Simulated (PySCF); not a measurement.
hydronium (H₃O), SMILES [OH3+], charge +1. Atoms are numbered in the order given.

```xyz
4

O      0.0000     0.0000     0.0742
H      0.8173     0.4719    -0.1977
H      0.0000    -0.9438    -0.1977
H     -0.8173     0.4719    -0.1977
```
Charge +1, spin multiplicity 1.

Coordinates come from a B3LYP-D3(BJ)/def2-TZVPD optimisation.

Computed with B3LYP/def2-TZVPD (PySCF).

Mulliken values depend strongly on the basis, most of all with diffuse functions as here. ESP charges are fitted to the potential on shells at 1.4 to 2.0 van der Waals radii. Atomic charges (e):

| atom | ESP fit | meta-Löwdin | Mulliken | IAO |
|---|---|---|---|---|
| O1 | -0.45 | -0.36 | -0.39 | -0.43 |
| H2 | 0.49 | 0.45 | 0.46 | 0.48 |
| H3 | 0.48 | 0.45 | 0.46 | 0.48 |
| H4 | 0.49 | 0.45 | 0.46 | 0.48 |
